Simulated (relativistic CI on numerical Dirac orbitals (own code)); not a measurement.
## One change at a time: Md42+

Base calculation: Dirac-Coulomb-Breit CI, separate exchange-only KLI orbitals for each configuration, model QED (radiative potential, 1s self-energy scaled to tabulated hydrogen-like ionisation energies), unscaled Slater integrals.

Configurations in the expansion (outside the closed core [Ar] 3d10): 4s²4p⁶4d¹⁰4f¹³, 4s²4p⁶4d⁹4f¹⁴, 4s²4p⁶4d¹⁰4f¹²5s, 4s²4p⁶4d¹⁰4f¹¹5s², 4s²4p⁶4d¹⁰4f¹²5p, 4s²4p⁵4d¹⁰4f¹⁴, 4s²4p⁶4d¹⁰4f¹¹5s5p, 4s²4p⁶4d¹⁰4f¹²5d, 4s²4p⁶4d¹⁰4f¹¹5p², 4s²4p⁶4d⁹4f¹³5s, 4s²4p⁶4d⁹4f¹²5s², 4s4p⁶4d¹⁰4f¹⁴, 4s²4p⁶4d¹⁰4f¹²5f, 4s²4p⁶4d⁸4f¹⁴5s, 4s²4p⁶4d⁹4f¹³5p, 4s²4p⁶4d¹⁰4f¹²6s. Levels of other configurations are missing.

Variants: (1) Breit term removed. Shifts of the energy above 4s²4p⁶4d¹⁰4f¹³ ²F°7/2, in cm⁻¹, for the lowest level and the first level of each name with at least 55 % of one term (blank where a level changes its place among those of its configuration and J or its character, or is not in the variant):

| Level | Base | Δ(1) |
| --- | --- | --- |
| 4s²4p⁶4d¹⁰4f¹³ ²F°7/2 | 0 | 0 |
| 4s²4p⁶4d¹⁰4f¹³ ²F°5/2 | 166919 | +4746 |
| 4s²4p⁶4d¹⁰4f¹²5s ⁴H13/2 | 2340257 | -10271 |
| 4s²4p⁶4d¹⁰4f¹²5s ²H11/2 | 2355176 | -10653 |
| 4s²4p⁶4d¹⁰4f¹²5s ⁴F9/2 | 2357702 | -12355 |
| 4s²4p⁶4d¹⁰4f¹²5s ⁴H9/2 | 2507374 | -6525 |
| 4s²4p⁶4d¹⁰4f¹²5s ⁴H11/2 | 2507583 | -6098 |
| 4s²4p⁶4d¹⁰4f¹²5s ⁴F7/2 | 2522468 | -7529 |
| 4s²4p⁶4d¹⁰4f¹²5s ⁴F5/2 | 2532500 | -8287 |
| 4s²4p⁶4d¹⁰4f¹²5s ⁴P5/2 | 2578464 | -8389 |
| 4s²4p⁶4d¹⁰4f¹²5s ²I13/2 | 2592876 | -4204 |
| 4s²4p⁶4d¹⁰4f¹²5s ²I11/2 | 2593822 | -4661 |
| 4s²4p⁶4d¹⁰4f¹²5s ⁴P3/2 | 2610540 | -10395 |
| 4s²4p⁶4d¹⁰4f¹²5s ²P1/2 | 2621183 | -10591 |

At this charge energies of transitions that change n are usually good to better than 1 %, and those within a shell (Δn = 0) to a few per cent.

Ionisation energy from the two ground configurations alone: base 2066 eV; Breit term removed 2066.67 eV. The NIST ASD value (theoretical) is 1930 eV. The gap of more than 2 % comes from missing correlation, or from a tabulated value that is itself an estimate.

LS names give the leading component of a level, which can be under half, so a name can repeat, a term be missing and a line seem to break the LS rules.

Of two timed runs behind this, the shorter took 1.1 s of wall time and the longer 1.2 s, on one thread (processor not recorded).
